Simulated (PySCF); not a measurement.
Geometry:
```csv
atom,x (Å),y (Å),z (Å)
Nb1,0.004,-0.005,-0.473
P2,-0.003,0.000,2.072
H3,1.136,-0.391,2.848
H4,-0.916,-0.802,2.833
H5,-0.246,1.182,2.844
C6,0.009,-0.014,-2.546
O7,0.013,-0.017,-3.707
C8,2.115,-0.003,-0.479
O9,3.274,0.000,-0.486
C10,-2.107,-0.004,-0.479
O11,-3.266,-0.001,-0.494
C12,-0.006,2.105,-0.486
O13,-0.014,3.264,-0.490
C14,-0.007,-2.117,-0.457
O15,-0.019,-3.276,-0.457
```

Total charge -1.

Geometry: PBE0-D3(BJ)/def2-SVP; GIAO shifts from PySCF 2.14.0 with density-fitted response routines, gas phase, scalar relativity only through the core potential, averaged over equivalent atoms.

At PBE0/pcSseg-1 (def2-TZVP on Nb) (249 basis functions, 87 s wall time on 1 thread of an Arm Neoverse V1, shared host):
```
         atoms  δ (ppm)
            P2   -192.1
      H3/H4/H5     3.70
            C6    236.3
C8/C10/C12/C14    227.5
            O7    433.7
O9/O11/O13/O15    414.4
```

References, each an isolated molecule treated in the same way: 31P (σref 310.13) against H3PO4; TMS for 1H (σref 31.27), 13C (σref 184.41); 17O (σref 334.56) vs H2O.

Q: What do these become at wB97X-D/pcSseg-1 (def2-TZVP on Nb)?

A: 
```
         atoms  δ at wB97X-D/pcSseg-1 (def2-TZVP on Nb)  change
            P2                                   -189.6    +2.5
      H3/H4/H5                                     3.48   -0.22
            C6                                    239.2    +2.9
C8/C10/C12/C14                                    229.5    +2.0
            O7                                    436.0    +2.3
O9/O11/O13/O15                                    414.3    -0.1
```

Chemical shifts δ = σref − σ; H3PO4 for 31P (σ = 307.18 ppm); TMS for 1H (σ = 31.38 ppm) and 13C (σ = 184.54 ppm); H2O for 17O (σ = 333.19 ppm), all at this level.

The largest change is at C6 (carbon bonded to Nb, O). Cost: 249 basis functions, 84 s wall time on 1 thread of an Arm Neoverse V1, shared host.

Nb is described by an effective core potential, so it has no shielding of its own here; spin–orbit effects on the atoms bonded to it, which can be large, are absent, and the values of these neighbours are rough. Unscaled 17O shifts of doubly bonded oxygen tend to come out too high, by tens of ppm or more. Experimental scales use liquid or dissolved standards, which lie at an offset from isolated H2O (liquid H2O: subtract about 36 ppm) and H3PO4.
